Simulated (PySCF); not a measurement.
Worked example for `[SiH3]C#C[SiH3]` (C2H6Si2): ionisation energy to the radical cation

These are calculated values, ωB97X-D3(BJ)/ma-def2-TZVP in PySCF (grid level 2) at geometries from PBE0-D3(BJ)/def2-SVP. The prefix ma- adds one diffuse s and one diffuse p function on all atoms but H. ωB97X-D3(BJ) is ωB97X-V with D3(BJ) in place of VV10. Zero-point energies come from unscaled PBE0-D3(BJ)/def2-SVP harmonic frequencies.

| state | structure | E / Eh |
| --- | --- | --- |
| parent | parent | -658.882275 |
| radical cation | parent | -658.500458 |
| radical cation | radical cation | -658.511045 |
| parent | radical cation | -658.869161 |

Zero-point energy of the radical cation less that of the parent: -0.090 eV. 1 Eh = 27.2114 eV.

**Question.** Work out the vertical and adiabatic ionisation energy.

**Answer.** Vertical: (-658.500458) − (-658.882275) = 0.381817 Eh = 10.39 eV. Adiabatic: 0.371230 Eh = 10.102 eV, and 10.01 eV with zero-point energy.

**Question.** And the inner reorganisation energy of self-exchange?

**Answer.** The radical cation relaxes by 288.1 meV and the parent by 356.9 meV, so λ = 645 meV.

Time and hardware: 5 timed runs behind this (inputs of 10 atoms) took 8.7 s to 10 min of wall time each (median 20 s), on one thread of Intel Xeon Platinum 8259CL. The hosts were shared with other jobs.
